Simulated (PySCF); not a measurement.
Compounds:

A. SMILES C=CC1C=CC=CC=C1
B. `C1=CC2([C@H](N=C)C2)C=C1`
C. `C1CCCC1`

Spectrum 1. ¹³C{¹H} NMR (computed): δ 152.8 (CH2), 146.1 (CH), 144.0 (CH), 137.9 (CH), 137.0 (CH), 60.4 (CH), 52.4 (C), 26.2 (CH2).

Spectrum 2. ¹³C{¹H} NMR (computed): δ 154.9 (CH), 136.6 (CH), 132.6 (CH), 129.5 (CH), 125.1 (CH2), 44.3 (CH).

Spectrum 3. ¹³C{¹H} NMR (computed): δ 28.9 (CH2).

PySCF 2.14.0 with density-fitted response routines calculation with shielding tensors at PBE0/pcSseg-1 (GIAO), geometry: GFN2-xTB and J couplings at B3LYP/pcJ-1 (spin–dipole term left out of most H,H and C,H couplings); one averaged value for each set of equivalent atoms, no solvent model, a single conformation, non-relativistic.

References, each an isolated molecule treated in the same way: ¹³C vs TMS. Shifts are as computed. Against solution values, carbons near 30 ppm lie about +3 ppm off and those near 130 ppm about +5 ppm. Of 1211 compounds with measured shifts, 218 miss one by over three times the rms of a fit or turn the order of signals round; such compounds aren't used in these exercises.

Q: Match each spectrum to its structure.

A: 1–B, 2–A, 3–C.

- Spectrum 1 (B): 8 ¹³C signals; δC 146.1 is an alkene CH; δC 144.0 is an alkene CH.
- Spectrum 2 (A): 6 ¹³C signals; δC 154.9 is an alkene CH; δC 136.6 is an alkene CH.
- Spectrum 3 (C): a single ¹³C signal, at 28.9 ppm (sp3 CH2 in a ring).

Wall time of the runs: B3LYP/pcJ-1 indirect spin-spin coupling (15 atoms), 39 s; PBE0/pcSseg-1 NMR shielding (3 runs, 15 to 19 atoms), 16 to 83 s each. They ran on one thread of Intel Xeon at 2.5 GHz (where recorded). Each time covers all that its run computed. Some hosts were shared, so the times are rough.
